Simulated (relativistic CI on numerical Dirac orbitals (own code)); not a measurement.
## Electric-dipole transitions in Ts C

Computed by Dirac-Coulomb-Breit CI, KLI orbitals optimised for each configuration, model QED, unscaled Slater integrals (own radial code, finite nucleus).

Configuration list (outside the closed core [Ne]): 3s2 3p6, 3s2 3p5 3d, 3s 3p6 3d, 3s2 3p5 4s, 3s2 3p5 4p, 3s2 3p5 4d, 3s2 3p5 4f, 3s 3p6 4s, 3p6 3d2, 3p5 3d3, 3p5 3d2 4s, 3p5 3d2 4p, 3p5 3d2 4d, 3p5 3d2 4f. Double excitations out of closed p, d and f shells are left out; levels of such configurations are missing from the list, as are those of other unlisted configurations, and high levels can miss mixing partners.

```tsv
λ vac (Å)	Lower	Upper	A (s⁻¹)	gf	Branching (%)
1.5036	3s2 3p6 1S_0 [1]	3s2 3p5 4d 1P°_1 [32]	1.53e+15	1.55e+00	99.8
1.5552	3s2 3p5 3d 3F°_2 [10]	3s2 3p5 4f 3G_3 [135]	1.59e+15	4.04e+00	93.9
1.5587	3s2 3p5 3d 3P°_0 [2]	3s2 3p5 4f 3D_1 [34]	8.10e+14	8.85e-01	46.6
1.5592	3s2 3p5 3d 3F°_3 [4]	3s2 3p5 4f 3F_3 [37]	3.19e+14	8.15e-01	18.9
1.5602	3s2 3p5 3d 3P°_1 [3]	3s2 3p5 4f 3D_2 [36]	9.86e+14	1.80e+00	57.7
1.5611	3s2 3p5 3d 3D°_2 [5]	3s2 3p5 4f 3F_3 [37]	1.26e+15	3.24e+00	74.8
1.5612	3s2 3p5 3d 3F°_3 [4]	3s2 3p5 4f 3G_4 [35]	1.58e+15	5.20e+00	93.8
1.5621	3s2 3p5 3d 3D°_2 [5]	3s2 3p5 4f 3D_2 [36]	5.60e+14	1.02e+00	32.8
1.5632	3s2 3p5 3d 3P°_1 [3]	3s2 3p5 4f 3D_1 [34]	7.59e+14	8.34e-01	43.7
1.5674	3s2 3p5 3d 3D°_1 [11]	3s2 3p5 4f 3F_2 [136]	1.41e+15	2.60e+00	82.7
1.6693	3s2 3p5 3d 3F°_4 [6]	3s2 3p5 4f 3F_4 [40]	1.67e+14	6.28e-01	10.7
1.6694	3s2 3p5 3d 3P°_2 [14]	3s2 3p5 4f 3D_3 [137]	1.50e+15	4.40e+00	95.1
1.6706	3s2 3p5 3d 1D°_2 [7]	3s2 3p5 4f 1D_2 [41]	2.70e+14	5.64e-01	17.2
1.6707	3s2 3p5 3d 3F°_3 [15]	3s2 3p5 4f 3G_4 [138]	1.57e+15	5.90e+00	99.9
1.6735	3s2 3p5 3d 3F°_4 [6]	3s2 3p5 4f 3G_5 [38]	1.57e+15	7.23e+00	100.0
1.6738	3s2 3p5 3d 1D°_2 [7]	3s2 3p5 4f 1F_3 [39]	1.29e+15	3.80e+00	81.6
1.6762	3s2 3p5 3d 3D°_3 [8]	3s2 3p5 4f 3F_4 [40]	1.40e+15	5.29e+00	89.3
1.6781	3s2 3p5 3d 3D°_3 [8]	3s2 3p5 4f 1F_3 [39]	2.81e+14	8.29e-01	17.7
1.6868	3s2 3p5 3d 1P°_1 [9]	3s2 3p5 4f 1D_2 [41]	1.26e+15	2.68e+00	80.1
2.0216	3s2 3p6 1S_0 [1]	3s2 3p5 4s 1P°_1 [19]	3.82e+14	7.02e-01	99.7
2.1263	3s2 3p5 3d 3F°_3 [4]	3s2 3p5 4p 3D_2 [21]	1.57e+14	5.32e-01	69.4
2.8650	3p6 3d2 1G_4 [52]	3p5 3d3 1F°_3 [152]	2.87e+14	2.47e+00	n/a
2.8704	3s2 3p6 1S_0 [1]	3s2 3p5 3d 3D°_1 [11]	2.99e+14	1.11e+00	99.8
2.8743	3p6 3d2 1G_4 [52]	3p5 3d3 1G°_4 [149]	3.42e+14	3.81e+00	n/a
2.8811	3p6 3d2 3F_4 [80]	3p5 3d3 3G°_5 [165]	2.80e+14	3.84e+00	n/a
2.9200	3s2 3p5 3d 1D°_2 [7]	3s 3p6 3d 1D_2 [17]	1.97e+14	1.26e+00	39.4
2.9284	3s2 3p5 4s 3P°_2 [18]	3s 3p6 4s 3S_1 [56]	4.35e+14	1.68e+00	82.9
2.9306	3s2 3p5 3d 3F°_3 [4]	3s 3p6 3d 3D_2 [13]	3.56e+14	2.29e+00	70.4
2.9321	3s2 3p5 3d 3F°_4 [6]	3s 3p6 3d 3D_3 [16]	3.26e+14	2.94e+00	65.1
2.9332	3s2 3p5 3d 3D°_3 [8]	3s 3p6 3d 1D_2 [17]	1.57e+14	1.01e+00	31.5
2.9373	3s2 3p5 3d 3D°_2 [5]	3s 3p6 3d 3D_2 [13]	1.24e+14	8.03e-01	24.6
2.9407	3s2 3p5 3d 3P°_1 [3]	3s 3p6 3d 3D_1 [12]	2.06e+14	8.00e-01	41.4
2.9475	3s2 3p5 3d 3D°_2 [5]	3s 3p6 3d 3D_1 [12]	2.08e+14	8.13e-01	41.8
2.9536	3s2 3p5 3d 3D°_3 [8]	3s 3p6 3d 3D_3 [16]	1.36e+14	1.25e+00	27.1
2.9700	3s2 3p5 3d 1P°_1 [9]	3s 3p6 3d 1D_2 [17]	1.44e+14	9.54e-01	28.8
7.3017	3s2 3p5 4p 3P_1 [20]	3s2 3p5 4d 3D°_2 [29]	2.75e+13	1.10e+00	48.6
7.3341	3s2 3p5 4p 3P_1 [20]	3s2 3p5 4d 3P°_1 [28]	4.58e+13	1.11e+00	20.5
7.3458	3s2 3p5 4p 3D_2 [21]	3s2 3p5 4d 3F°_3 [27]	5.46e+13	3.09e+00	97.2
7.4937	3s2 3p5 4s 3P°_2 [18]	3s2 3p5 4p 3P_2 [24]	2.71e+13	1.14e+00	18.4
7.5327	3s2 3p5 4s 1P°_1 [19]	3s2 3p5 4p 3P_2 [24]	2.68e+13	1.14e+00	18.2
7.5332	3s2 3p5 4s 3P°_1 [49]	3s2 3p5 4p 3D_2 [118]	5.38e+13	2.29e+00	37.0
7.5457	3s2 3p5 4s 3P°_2 [18]	3s2 3p5 4p 3D_3 [22]	5.37e+13	3.21e+00	37.4
7.5848	3s2 3p5 4s 1P°_1 [19]	3s2 3p5 4p 1P_1 [23]	4.40e+13	1.14e+00	30.6
10.544	3s2 3p6 1S_0 [1]	3s2 3p5 3d 1P°_1 [9]	1.21e+13	6.04e-01	100.0
26.222	3s2 3p5 4p 3D_3 [22]	3s2 3p5 4d 3F°_4 [30]	1.73e+12	1.61e+00	54.2
```

Terms are leading LS components. Brackets give the number of a level in order of energy, since labels repeat. The list gives strong lines, with weight on those to low levels, without lines whose two gauges differ by over a factor of 2.5, among the lowest 200 of 1380 levels, so that lines to higher ones, which can be the strongest, are missing. Levels whose partners in the same complex of configurations lie outside the list can be far off, and so can their lines. Rates are taken at the computed energies, electric ones in the length gauge.

At this charge energies of transitions that change n are usually good to better than 1 %, and those within a shell (Δn = 0) to a few per cent.

**Question.** From the table, what is the radiative lifetime of 3s 3p6 3d 1D_2?

**Answer.** The listed rates from this level add up to about 4.99e+14 s⁻¹, 100 % of its decay; with all channels τ = 2.00e-15 s.

LS names give the leading component of a level, which can be under half, so a name can repeat, a term be missing and a line seem to break the LS rules.

The run behind this took 1.4 s (wall time) on one thread of Intel Xeon Platinum 8375C (Ice Lake). The host was shared, so the time is rough.
